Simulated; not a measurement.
Values are calculated unless marked as measured or tabulated.
The californium ion Cf2+, configuration [Rn] 5f10.

Code: a radial shooting solver on a logarithmic mesh with Libxc functionals. Model: scalar-relativistic Kohn-Sham, LDA (Slater exchange, VWN5 correlation), spin-polarised, spherical densities, finite nucleus; open shells are filled with parallel spins first (spin-orbit coupling, left out, can overturn this in heavy ions); Fermi nuclear charge, rms radius 5.84 fm (estimated from 0.836 A^(1/3) + 0.57 fm); hard spherical wall at 10 bohr.

Energy parts (Ry):
| part | energy |
|---|---|
| total | -65792.9811 |
| kinetic | 79500.2239 |
| electron-nucleus | -168450.7313 |
| Hartree | 24185.4336 |
| exchange-correlation | -1027.9073 |

Orbitals (lengths in bohr, moments of r in powers of bohr):
orbital  occ.  eigenvalue (Ry)   <1/r>
1s up       1        -9951.905   137.9
1s down     1        -9951.905   137.9
2s up       1        -1908.340   32.56
2s down     1        -1908.338   32.56
2p up       3        -1549.176   26.20
2p down     3        -1549.173   26.20
3s up       1        -492.1927   11.93
3s down     1        -492.1562   11.93
3p up       3        -393.9328   10.16
3p down     3        -393.8947   10.16
3d up       5        -316.5577   9.354
3d down     5        -316.5266   9.354
4s up       1        -130.5755   5.228
4s down     1        -130.5486   5.227
4p up       3        -98.54730   4.518
4p down     3        -98.52228   4.518
4d up       5        -69.11692   4.078
4d down     5        -69.08934   4.079
4f up       7        -38.95519   3.741
4f down     7        -38.91687   3.741
5s up       1        -30.61066   2.411
5s down     1        -30.49539   2.415
5p up       3        -20.38348   2.056
5p down     3        -20.24119   2.060
5d up       5        -10.41973   1.721
5d down     5        -10.25682   1.724
5f up       7         -1.43392   1.147
5f down     3         -1.28051   1.131
6s up       1         -5.26934   1.021
6s down     1         -5.12484   1.014
6p up       3         -2.89520  0.7887
6p down     3         -2.79097  0.7786
6d up       0         -0.99933  0.4813
6d down     0         -0.95737  0.4675
7s up       0         -1.14735  0.3880
7s down     0         -1.12334  0.3828
7p up       0         -0.72496  0.2971
7p down     0         -0.71124  0.2935

The highest occupied level is 5f down at -17.422 eV. The electron density at the nucleus is 1.144e+07 e/bohr^3 (large components only). Spin moment in Bohr magnetons: 4. Summed over all electrons, <r^2> = 53.99 bohr^2, which gives a Langevin (diamagnetic) susceptibility term of -42.8 x 10^-6 cm^3/mol. The spin density at the nucleus is -13.41 e/bohr^3 (1s 0.00, 2s -3.09, 3s -13.17, 4s 9.43, 5s -48.58, 6s 41.99). The density falls to 0.001 e/bohr^3 at r = 3.57 bohr. The pressure on the wall is 0.00000903 GPa.

Run time: the run behind this needed 0.34 s on one thread (processor not recorded).
